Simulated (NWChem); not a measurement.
```tsv
	SMILES	formula	geometry optimised at
A	[SiH3][Pb][Br]	PbSiH3Br, singlet	PBE0/def2-SVP
B	ClC(=C)I	C2H2ClI	PBE0/def2-SVP
C	[Cl][GeH]1[O]C[O]1	CH3ClGeO2	PBE-D3(BJ)/def2-SVP
D	[OH][Ge][Cl]	GeHOCl, singlet	PBE0/def2-SVP
```

Rank by dipole moment, lowest first, as NWChem gives it at B3LYP/def2-SVP; def2 core potentials past Kr. Flexible species stand in one conformer each, which need not be the lowest.

B (1.04 D), C (1.37 D), D (3.11 D), A (3.48 D)
